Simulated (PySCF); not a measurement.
Compound: trans-Ru(SiH3)2(CO)4, C4H6O4RuSi2 (singlet state).
Cartesian coordinates in Å at the PBE0-D3(BJ)/def2-SVP level; atoms count from 1:
```
atom  x, y, z in Å
Ru1   -0.003   -0.004    0.003
Si2   -0.012   -0.011    2.491
H3    -1.385   -0.218    3.056
H4     0.495    1.278    3.065
H5     0.850   -1.099    3.057
Si6    0.010    0.017   -2.484
H7    -0.317   -1.324   -3.069
H8     1.343    0.415   -3.044
H9    -0.991    0.981   -3.044
C10    1.932   -0.021    0.018
O11    3.070   -0.031    0.021
C12   -1.937    0.012   -0.023
O13   -3.075    0.019   -0.035
C14    0.014    1.931    0.010
O15    0.025    3.069    0.018
C16   -0.019   -1.938    0.009
O17   -0.028   -3.076    0.011
```

Computed, not measured: PBE0-D3(BJ)/def2-SVP geometry optimisation, gas phase, def2 core potentials past Kr in PySCF 2.14.0.

(1) Which atoms are bound to Ru1, and at what distances?

(2) List the angles at Ru1.

(3) What is the shape at Ru1?

(4) What are the other bond lengths?

(5) Give some angles away from the centre.

Answers

(1) 6 atoms: C14 1.934 Å, C10 1.934 Å, C12 1.935 Å, C16 1.935 Å, Si6 2.487 Å, Si2 2.487 Å. The nearest atom not counted as bound is O15, at 3.07 Å (others tie with it).

(2) 
```json
{"angle": "Si2–Ru1–Si6", "degrees": "179.7", "distance of the outer atoms (Å)": "4.97"}
{"angle": "C10–Ru1–C12", "degrees": "179.6", "distance of the outer atoms (Å)": "3.87"}
{"angle": "C14–Ru1–C16", "degrees": "179.6", "distance of the outer atoms (Å)": "3.87"}
{"angle": "Si6–Ru1–C16", "degrees": "90.6", "distance of the outer atoms (Å)": "3.17"}
{"angle": "Si2–Ru1–C12", "degrees": "90.5", "distance of the outer atoms (Å)": "3.17"}
{"angle": "Si6–Ru1–C10", "degrees": "90.1", "distance of the outer atoms (Å)": "3.15"}
{"angle": "C12–Ru1–C14", "degrees": "90.1", "distance of the outer atoms (Å)": "2.74"}
{"angle": "C10–Ru1–C14", "degrees": "90.0", "distance of the outer atoms (Å)": "2.74"}
{"angle": "C10–Ru1–C16", "degrees": "90.0", "distance of the outer atoms (Å)": "2.74"}
{"angle": "Si2–Ru1–C14", "degrees": "90.0", "distance of the outer atoms (Å)": "3.15"}
{"angle": "C12–Ru1–C16", "degrees": "90.0", "distance of the outer atoms (Å)": "2.73"}
{"angle": "Si2–Ru1–C10", "degrees": "89.8", "distance of the outer atoms (Å)": "3.15"}
{"angle": "Si6–Ru1–C14", "degrees": "89.7", "distance of the outer atoms (Å)": "3.14"}
{"angle": "Si2–Ru1–C16", "degrees": "89.7", "distance of the outer atoms (Å)": "3.14"}
{"angle": "Si6–Ru1–C12", "degrees": "89.5", "distance of the outer atoms (Å)": "3.14"}
```

(3) Octahedral: the three widest angles are 179.7°, 179.6° and 179.6°, the others run from 89.5° to 90.6°.

(4) C10–O11 and 3 like bonds 1.138 Å. (A selection.)

(5) Ru1–C10–O11 179.7°.

Charge 0, singlet. Stationary, but not proved a minimum.

The run took 4.8 min on an Arm Neoverse V1 with one thread (shared host), and the process peaked at 1.3 GiB of memory. These figures are those of the optimisation.
